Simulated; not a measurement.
Relaxation of ZrCp*Br3 (C₁₀H₁₅Br₃Zr) (charge 0, singlet) with RKS PBE-D4/def2-SVP.

Positions (Å) and forces (eV/Å) at steps 10, 11 of 11:

```xyz
29
step=10 energy=-221965.2312 eV
Zr    0.000   -0.010   -1.871   -0.001   -0.002   -0.017
C    -1.525   -2.239    0.502    0.006    0.009    0.002
C    -0.687   -1.008    0.326    0.000    0.000   -0.018
C     0.750   -0.963    0.313   -0.008   -0.015    0.020
C     1.661   -2.155    0.361    0.050   -0.060    0.004
C     1.152    0.418    0.316   -0.002    0.013    0.003
C     2.555    0.934    0.445    0.008    0.000    0.001
C    -0.037    1.226    0.311    0.013    0.003    0.003
C    -0.072    2.721    0.429   -0.002    0.018    0.003
C    -1.173    0.345    0.307   -0.010   -0.013    0.021
C    -2.616    0.754    0.353   -0.064    0.021    0.003
H    -1.672   -2.441    1.586   -0.001   -0.002    0.001
H    -1.050   -3.132    0.055    0.000   -0.002    0.000
H    -2.525   -2.131    0.042   -0.002   -0.001    0.000
H     2.659   -1.926   -0.063   -0.074   -0.021    0.032
H     1.244   -3.015   -0.205    0.035    0.065    0.046
H     1.809   -2.494    1.412   -0.008    0.030   -0.085
H     2.690    1.903   -0.074   -0.001   -0.011    0.007
H     2.804    1.094    1.517   -0.002   -0.003   -0.015
H     3.296    0.228    0.026   -0.007    0.008    0.005
H     0.782    3.200   -0.091   -0.019   -0.010    0.012
H    -0.018    3.021    1.499   -0.003   -0.006   -0.025
H    -1.000    3.148    0.003    0.018   -0.007    0.008
H    -2.771    1.763   -0.078    0.006   -0.066    0.028
H    -2.984    0.775    1.405    0.027    0.003   -0.076
H    -3.264    0.047   -0.206    0.042    0.050    0.040
Br    2.321   -0.162   -2.870    0.006    0.000   -0.001
Br   -1.064    2.053   -2.881   -0.002    0.005   -0.001
Br   -1.268   -1.957   -2.869   -0.002   -0.003   -0.002
29
step=11 energy=-221965.2322 eV
Zr    0.000   -0.010   -1.872   -0.004   -0.007    0.003
C    -1.525   -2.239    0.500   -0.004   -0.006   -0.001
C    -0.687   -1.009    0.324    0.002    0.002   -0.001
C     0.749   -0.963    0.313   -0.003    0.011   -0.004
C     1.662   -2.153    0.361   -0.002    0.000    0.002
C     1.152    0.417    0.316   -0.001   -0.003   -0.001
C     2.554    0.932    0.446    0.001    0.002    0.001
C    -0.037    1.226    0.311   -0.003   -0.003   -0.001
C    -0.074    2.720    0.430    0.001    0.001    0.001
C    -1.173    0.344    0.307    0.010    0.002   -0.003
C    -2.615    0.756    0.354    0.000   -0.002    0.002
H    -1.673   -2.441    1.583   -0.001   -0.001    0.000
H    -1.050   -3.133    0.053   -0.002    0.000    0.000
H    -2.525   -2.132    0.039    0.000   -0.002    0.000
H     2.653   -1.928   -0.077    0.003    0.000   -0.003
H     1.241   -3.018   -0.188    0.000   -0.005    0.000
H     1.825   -2.479    1.412    0.003   -0.001    0.002
H     2.690    1.903   -0.068    0.001    0.001    0.000
H     2.805    1.086    1.518    0.001   -0.001    0.001
H     3.294    0.227    0.023    0.002   -0.001   -0.001
H     0.782    3.199   -0.083    0.001    0.001    0.000
H    -0.028    3.019    1.500   -0.002    0.001    0.002
H    -1.000    3.146    0.000   -0.002    0.001   -0.001
H    -2.770    1.757   -0.091   -0.001    0.003   -0.003
H    -2.977    0.794    1.404   -0.002    0.002    0.002
H    -3.265    0.043   -0.190   -0.004   -0.002    0.000
Br    2.322   -0.161   -2.870    0.001    0.000    0.000
Br   -1.063    2.055   -2.881    0.000    0.001    0.000
Br   -1.268   -1.957   -2.872    0.003    0.005    0.002
```

In the def2 sets Zr takes a core potential; there is no spin–orbit coupling.

Timing: the PBE-D4/def2-SVP relaxation behind this (29 atoms in its input) needed 72 s on one NVIDIA H100 GPU, with 2 threads of AMD EPYC 7R13. Command: `dft run in.yaml --threads 2 --pin off --events-out ev --progress --plain --max-ram 32768MiB --backend cuda --devices 0, --max-vram 18GiB`. The host and GPU were shared with other jobs. The program was a development build.
